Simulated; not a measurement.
Results of a calculation; reference values are marked as such.
These are the eigenvalues of the occupied orbitals of an atom or ion with whole-number occupations (hartree). Level of theory: scalar-relativistic Kohn-Sham, PBE, spin-unpolarised, spherical densities, point nucleus (a radial shooting solver on a logarithmic mesh with Libxc functionals).

1s: -5718.293
2s: -1155.624
2p: -921.4186
3s: -334.7894
3p: -271.4031
3d: -226.7676
4s: -121.8510
4p: -101.0375
4d: -83.87293
4f: -67.08490
5s: -58.32209
5p: -50.59598

Which element is it, and in what charge state? The configuration may be excited.

Answer. Z = 103, lawrencium, charge +37: Lr37+ in [Kr] 4d10 4f14 5s2 5p4. The list shows which subshells hold electrons but not how many an open one holds; the 1s level, -5718.3 hartree, gives Z - s = 106.9 by -(Z - s)^2/2, which with screening and relativity narrows Z to a few neighbours, and the depths of the outer levels then fix element, charge and occupations together.

Timing: the calculation behind this needed 0.15 s on one thread (processor not recorded).
